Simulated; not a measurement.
`[F][Hf]([F])([F])[Cl]` + `CCNC` → `CC[N](C)[Hf]([F])([F])[F]` + HCl  (ligand exchange at the Hf–Cl bond)

Gas-phase electronic energies from the program, PBE0-D4/def2-TZVP geometries. CCSD(T)/CBS is the MP2 limit (def2-TZVPP, def2-QZVPP) plus CCSD(T) − MP2 in def2-TZVPP, frozen cores. This one scheme is used for every species. DFT in def2-TZVPP. HSE06 is defined as in plane-wave codes. def2 core potentials past Kr. For Hf outer-core shells are correlated without core-valence functions, which leaves a few kJ/mol of doubt a bond. One conformer a species, not always the lowest.

**Question.** Is it downhill or uphill in electronic energy at CCSD(T)/CBS, and by how much? (Best estimate.)

**Answer.** The calculation gave: Uphill: ΔE = +21.1 kcal/mol.

**Question.** What do these levels give: B2PLYP, BLYP, r2SCAN, HSE06, CAM-B3LYP, LC-ωPBE, RPA@PBE/def2-TZVPP, HF/def2-SVP, SCS-MP2/def2-TZVPP, CCSD(T)/def2-TZVPP, SCS-MP2/def2-QZVPP, MP2/CBS(def2)? (Best estimate.)

**Answer.** The calculation gave: B2PLYP 22.5, BLYP 23.6, r2SCAN 23.5, HSE06 23.9, CAM-B3LYP 23.7, LC-ωPBE 23.7, RPA@PBE/def2-TZVPP 18.4, HF/def2-SVP 27.3, SCS-MP2/def2-TZVPP 20.1, CCSD(T)/def2-TZVPP 19.7, SCS-MP2/def2-QZVPP 21.1, MP2/CBS(def2) 20.7 kcal/mol.

**Question.** What do rigid-rotor, harmonic-oscillator terms from PBE0-D4/def2-TZVP frequencies (298.15 K, 1 bar) make of the CCSD(T)/CBS value? (An estimate is asked.)

**Answer.** The program gave: ΔZPE = -3.5 kcal/mol, ΔH = +18.7 kcal/mol, ΔS = 3 J/(mol·K), ΔG = +18.5 kcal/mol. Modes under 50 cm⁻¹ make the entropy rough.

Largest T1 diagnostic among the species: 0.016.

From PBE to PBE0 (25 % exact exchange), in def2-TZVPP and without D4, ΔE moves by +1.0 kcal/mol. Leaving LDA and LC-ωPBE aside and taking each functional with its dispersion term where it has one, the values, not all of them listed here, spread over 3.7 kcal/mol, from BLYP-D4 to B97M-V. LDA lies −2.8 kcal/mol from PBE without D4.

Wall times of runs on species here (2 to 16 atoms): CCSD(T)/def2-QZVPP single point, 0.95 s on 2 threads; LC-wPBE/def2-TZVPP single point (2 runs), 1.4 to 2.6 s each on 2 to 4 threads, plus one NVIDIA H100 GPU for one of the runs; B97M-V/def2-TZVPP single point (4 runs), 0.7 to 8 s each on 2 to 4 threads, plus one NVIDIA H100 GPU for one of the runs; PBE0-D4/def2-TZVP vibrational analysis (4 runs), 1.5 s to 3.3 min each on 2 to 4 threads, plus one NVIDIA H100 GPU for one of the runs. They ran on AMD EPYC 7R13 or Arm Neoverse V2 (where recorded). Some hosts and some GPUs were shared, and the program was a development build.
